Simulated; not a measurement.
Reactions of CH6OSiZn (`C[SiH2][O][ZnH]`).

Calculated with an electronic-structure code (gas phase, PBE0-D4/def2-TZVP geometries, no zero-point term in ΔE). CCSD(T)/CBS adds triple-zeta CCSD(T) − MP2 to the extrapolated MP2 energy (def2 sets, frozen cores). This one scheme is used for every species. DFT in def2-TZVPP. Scalar relativity is left out up to krypton. Each species was taken in one conformer, which may not be the lowest.

```csv
reaction,PBE-D4 (eV),CCSD(T)/CBS(def2) (eV)
`C[SiH2][O][ZnH]` + `FCC(F)F` → `C[SiH2]CF` + `FC(F)[O][ZnH]`,0.89,1.14
`C[SiH2][O][ZnH]` + `F[SiH2]C(F)Cl` → `C[SiH2]C(F)Cl` + `F[SiH2][O][ZnH]`,-0.35,-0.37
`C[SiH2][O][ZnH]` + H₂ → `[ZnH2]` + `C[SiH2]O`,0.54,0.67
`C[SiH2][O][ZnH]` + `CCSC` → `CS[CH2][ZnH]` + `CO[SiH2]C`,1.43,1.61
`C[SiH2][O][ZnH]` + `BC` → `B[SiH2]C` + `C[O][ZnH]`,2.42,2.68
`C[SiH2][O][ZnH]` + `FCOC(F)(F)F` → `C[SiH2]OC(F)(F)F` + `FC[O][ZnH]`,-0.08,-0.03
`C[SiH2][O][ZnH]` + CH₃OH → `C[O][ZnH]` + `C[SiH2]O`,0.31,0.39
`C[SiH2][O][ZnH]` + `F[CH2][AlH][O][SiH3]` → `C[SiH2][AlH][O][SiH3]` + `FC[O][ZnH]`,1.01,1.31
`C[SiH2][O][ZnH]` + CH₃SH → `C[S][ZnH]` + `C[SiH2]O`,-0.17,-0.08
`C[SiH2][O][ZnH]` + `BCl` → `Cl[BH][ZnH]` + `C[SiH2]O`,0.87,1.05
```

Largest T1 diagnostic: 0.017, for `C[O][ZnH]`.

Wall-clock times of runs on species here: PBE0-D4/def2-TZVP vibrational analysis (21 runs), 0.15 s to 3.1 min each. They ran on 2 to 4 threads of various AMD EPYC, Arm Neoverse and Intel Xeon processors (where recorded), plus one NVIDIA H100 GPU for one of the runs. Some shared hosts and GPUs; development build.
